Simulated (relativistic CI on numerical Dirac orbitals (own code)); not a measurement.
# Calculated levels, Au63+

These numbers are calculated, not measured: Dirac-Coulomb-Breit CI, separate exchange-only KLI orbitals for each configuration, QED by a radiative potential, unscaled Slater integrals (own radial code, finite nucleus).

CI space (outside the closed core [Ne]): 3s²3p⁴, 3s²3p³3d, 3s3p⁵, 3p⁶, 3s3p⁴3d, 3s3p³3d², 3p⁵3d, 3s²3p²3d4p, 3s3p³3d4s, 3s²3p³4s, 3p⁵4s, 3p⁵4p, 3s²3p³4p, 3s²3p³4d, 3s²3p³4f, 3s3p⁴4s, 3p⁴3d4p, 3s3p⁴4p, 3s3p⁴4d, 3s3p⁴4f, 3s²3p³5s, 3s²3p³5p, 3s²3p²4s4p, 3s²3p³5d, 3s²3p³5f, 3s²3p³5g, 3s3p³4s², 3s3p⁴5s, 3s²3p²3d², 3s²3p3d³, 3s3p²3d³, 3s²3p3d²4s, 3s²3p3d²4p, 3s²3p3d²4d, 3p⁴3d², 3p³3d³, 3p³3d²4s, 3p³3d²4p, 3p³3d²4d, 3s²3p²3d4s, 3s3p²3d²4s, 3s²3p3d4s², 3s²3p3d4s4p, 3s²3p3d4s4d, 3p⁴3d4s, 3p³3d4s², 3p³3d4s4p, 3p³3d4s4d, 3s²3p²4s², 3s3p²3d4s², 3s²3p4s²4p, 3s²3p4s²4d, 3s²3p²4p², 3s²3p3d4p², 3s3p²3d4p², 3s²3p4s4p², 3s²3p4p³, 3s²3p4p²4d, 3s3p³4s4p, 3s3p²3d4s4p, 3s3p²4s²4p, 3s3p²4s4p², 3s3p²4s4p4d. Double excitations out of closed p, d and f shells are left out; levels of such configurations are missing from the list, as are those of other unlisted configurations, and high levels can miss mixing partners. These lack a partner that the ground configuration has and come out too high: 3s²3p³4f, 3s3p⁴4p, 3s3p⁴4d, 3s3p⁴4f, 3s²3p³5s.

The lowest level is 3s²3p⁴ ³P2, with 68 % of that term; Hund's rules for 3s²3p⁴ give ³P with J = 2, in agreement.

| No. | Configuration | Term | J | E (eV) | % | Next component (%) | Lifetime (s) |
| --- | --- | --- | --- | --- | --- | --- | --- |
| 1 | 3s²3p⁴ | ³P | 2 | 0.00 | 68 | 32 ¹D |  |
| 2 | 3s²3p⁴ | ¹S | 0 | 21.85 | 64 | 35 ³P | 5.77e-02 |
| 3 | 3p³(2P°)3d | ³D° | 2 | 255.63 | 32 | 30 ³F° | 9.13e-11 |
| 4 | 3p³(2P°)3d | ³D° | 1 | 265.25 | 34 | 27 ³P° | 4.04e-11 |
| 5 | 3p³(2P°)3d | ³P° | 0 | 265.47 | 63 | 26 ⁵D° | 1.95e-01 |
| 6 | 3p³(2P°)3d | ³F° | 3 | 265.64 | 28 | 21 ³G° | 3.85e-10 |
| 7 | 3p³(2P°)3d | ³F° | 4 | 368.70 | 50 | 25 ⁵D° | 1.52e-07 |
| 8 | 3p³(2D°)3d | ³D° | 2 | 376.87 | 34 | 29 ³P° | 4.60e-12 |
| 9 | 3p³(2P°)3d | ³D° | 3 | 397.28 | 44 | 20 ¹F° | 1.40e-12 |
| 10 | 3p³(4S°)3d | ³D° | 1 | 410.11 | 34 | 29 ³P° | 2.19e-12 |
| 11 | 3s²3p⁴ | ³P | 1 | 477.73 | 99 |  | 7.93e-10 |
| 12 | 3s²3p⁴ | ¹D | 2 | 488.02 | 67 | 31 ³P | 1.08e-09 |
| 13 | 3p²(1S)3d²(3F) | ³F | 2 | 522.71 | 40 | 23 ⁵G | 2.82e-11 |
| 14 | 3p²(3P)3d²(1S) | ³P | 0 | 550.56 | 58 | 27 ⁵D | 2.03e-11 |
| 15 | 3p²(1S)3d²(3F) | ³F | 3 | 641.38 | 32 | 22 ⁵G | 2.73e-12 |
| 16 | 3p²(1S)3d²(3P) | ³P | 2 | 653.55 | 23 | 18 ³F | 2.40e-12 |
| 17 | 3p²(1S)3d²(1G) | ¹G | 4 | 659.04 | 25 | 24 ³F | 2.20e-12 |
| 18 | 3p²(1S)3d²(3P) | ³P | 1 | 659.19 | 37 | 32 ⁵D | 2.24e-12 |
| 19 | 3s3p⁵ | ³P° | 2 | 682.07 | 85 | 7 3s²3p³3d ³P° | 6.92e-13 |
| 20 | 3s3p⁵ | ¹P° | 1 | 703.71 | 34 | 22 ³P° | 6.72e-13 |
| 21 | 3p³(2D°)3d | ³F° | 2 | 722.45 | 44 | 29 ⁵D° | 9.27e-11 |
| 22 | 3p³(4S°)3d | ⁵D° | 0 | 724.15 | 54 | 23 ¹S° | 5.35e-11 |
| 23 | 3p³(2D°)3d | ³D° | 1 | 726.20 | 43 | 30 ⁵D° | 1.43e-12 |
| 24 | 3p³(2D°)3d | ³G° | 3 | 731.28 | 35 | 28 ³F° | 1.22e-11 |
| 25 | 3p³(2D°)3d | ³G° | 4 | 739.84 | 50 | 38 ¹G° | 5.25e-09 |
| 26 | 3p³(2P°)3d | ³F° | 2 | 754.84 | 66 | 22 ¹D° | 2.51e-12 |
| 27 | 3p²(1S)3d²(3F) | ³F | 4 | 769.92 | 30 | 16 ³G | 1.42e-12 |
| 28 | 3p³(2D°)3d | ³D° | 3 | 770.33 | 38 | 25 ¹F° | 2.09e-13 |
| 29 | 3p³(2D°)3d | ³D° | 2 | 778.98 | 31 | 27 ³P° | 1.41e-13 |
| 30 | 3p²(1S)3d²(3P) | ³P | 2 | 780.33 | 21 | 19 ³F | 1.20e-12 |
| 31 | 3p³(2D°)3d | ³S° | 1 | 785.91 | 35 | 27 ³P° | 1.28e-13 |
| 32 | 3p³(2P°)3d | ³D° | 1 | 799.56 | 37 | 29 ¹P° | 1.10e-13 |
| 33 | 3p²(3P)3d²(1S) | ³P | 0 | 809.50 | 62 | 21 ¹S | 1.07e-12 |
| 34 | 3p³(2D°)3d | ³D° | 3 | 831.08 | 53 | 26 ⁵D° | 8.23e-11 |
| 35 | 3p³(4S°)3d | ⁵D° | 4 | 831.20 | 53 | 22 ³G° | 1.06e-09 |
| 36 | 3p³(2D°)3d | ³F° | 4 | 845.05 | 72 | 26 ¹G° | 2.45e-09 |
| 37 | 3p³(2D°)3d | ³G° | 5 | 848.35 | 99 |  | 2.84e-09 |
| 38 | 3p³(4S°)3d | ³D° | 1 | 849.22 | 46 | 26 ¹P° | 6.09e-12 |
| 39 | 3p³(2D°)3d | ¹S° | 0 | 851.78 | 54 | 45 ³P° | 7.29e-12 |
| 40 | 3p³(2P°)3d | ³D° | 2 | 868.93 | 45 | 38 ³P° | 3.37e-11 |
| 41 | 3p³(2P°)3d | ¹F° | 3 | 876.43 | 36 | 35 ³F° | 3.21e-10 |
| 42 | 3p³(4S°)3d | ³D° | 2 | 880.19 | 47 | 18 ¹D° | 1.34e-12 |
| 43 | 3p³(2D°)3d | ³S° | 1 | 883.83 | 38 | 31 ¹P° | 9.52e-13 |
| 44 | 3p³(2D°)3d | ¹F° | 3 | 889.36 | 46 | 27 ³D° | 1.09e-12 |
| 45 | 3p³(2D°)3d | ³P° | 2 | 892.98 | 44 | 40 ¹D° | 7.99e-13 |
| 46 | 3s3p⁴(3P)<4P>3d | ⁵D | 2 | 919.74 | 34 | 23 ³D | 1.87e-12 |
| 47 | 3s3p⁴(3P)<4P>3d | ⁵P | 1 | 924.46 | 36 | 21 ⁵D | 1.34e-12 |
| 48 | 3s3p⁴(3P)<4P>3d | ⁵D | 3 | 928.99 | 34 | 18 ³D | 1.39e-12 |
| 49 | 3s3p⁴(3P)<4P>3d | ³F | 4 | 936.78 | 37 | 26 ⁵F | 1.08e-12 |
| 50 | 3s3p⁴(1S)<2S>3d | ³D | 1 | 953.73 | 46 | 13 ⁵P | 5.95e-13 |
| 51 | 3s3p⁴(3P)<2P>3d | ³P | 0 | 963.41 | 53 | 13 ⁵D | 6.00e-13 |
| 52 | 3s3p⁴(3P)<2P>3d | ³D | 2 | 965.56 | 22 | 15 ¹D | 6.96e-13 |
| 53 | 3s3p⁴(1S)<2S>3d | ³D | 1 | 970.21 | 34 | 17 3s²3p²3d² ⁵F | 8.18e-13 |
| 54 | 3s3p⁴(1D)<2D>3d | ³G | 3 | 970.43 | 26 | 23 ³F | 3.46e-13 |
| 55 | 3s3p⁴(1S)<2S>3d | ³D | 2 | 972.94 | 34 | 14 ³F | 5.52e-13 |
| 56 | 3s²3p⁴ | ³P | 0 | 975.12 | 58 | 32 ¹S | 4.89e-12 |
| 57 | 3p²(3P)3d²(3F) | ⁵G | 3 | 999.05 | 28 | 26 ³G | 3.81e-13 |
| 58 | 3p²(3P)3d²(3F) | ⁵F | 1 | 1001.28 | 36 | 24 ³D | 2.41e-13 |
| 59 | 3p²(3P)3d²(3F) | ⁵G | 2 | 1003.78 | 15 | 14 ³F | 1.76e-13 |
| 60 | 3p²(1D)3d²(3F) | ³H | 4 | 1003.97 | 35 | 22 ¹G | 6.87e-13 |
| 61 | 3s3p⁴(3P)<4P>3d | ⁵F | 5 | 1030.57 | 67 | 29 ³G | 1.66e-12 |
| 62 | 3s3p⁴(1D)<2D>3d | ³F | 4 | 1033.50 | 44 | 40 ⁵D | 1.27e-12 |
| 63 | 3p²(3P)3d²(1S) | ³P | 1 | 1041.86 | 33 | 22 ⁵D | 1.65e-13 |
| 64 | 3p²(1D)3d²(3F) | ³F | 2 | 1044.49 | 25 | 20 ³D | 1.42e-13 |
| 65 | 3s3p⁴(3P)<4P>3d | ³P | 0 | 1052.72 | 57 | 17 ¹S | 5.17e-13 |
| 66 | 3p²(3P)3d²(3F) | ³F | 3 | 1054.00 | 20 | 16 ³D | 1.03e-13 |
| 67 | 3p²(1D)3d²(3F) | ³D | 1 | 1055.10 | 21 | 21 ³P | 1.03e-13 |
| 68 | 3p²(1D)3d²(3P) | ³D | 2 | 1059.33 | 20 | 18 ³F | 1.11e-13 |
| 69 | 3s3p⁴(3P)<4P>3d | ³P | 1 | 1060.78 | 34 | 16 ¹P | 2.99e-13 |
| 70 | 3s3p⁴(3P)<4P>3d | ³D | 3 | 1061.98 | 29 | 20 ¹F | 4.36e-13 |

Energies count from the lowest computed level; ° marks odd parity; lifetimes are radiative, by E1, M1, E2, M2, E3 decay to levels of this space only. Percentages are summed over parent terms; the parents shown are those of the largest component, closed shells are left out there, and <> holds an intermediate term.

The mean weight of the leading LS term, summed over parents, in these 70 levels is 43 %, and that of the leading jj configuration (from the same eigenvectors) 91 %, so jj coupling describes them better and the LS labels are nominal.

At this charge energies of transitions that change n are usually good to better than 1 %, and those within a shell (Δn = 0) to a few per cent.

LS names give the leading component of a level, which can be under half, so a name can repeat, a term be missing and a line seem to break the LS rules.

Time and hardware: the calculation behind this needed 14 s (wall time) on one thread of Arm Neoverse V2. The host was shared with other jobs, which can slow a run.
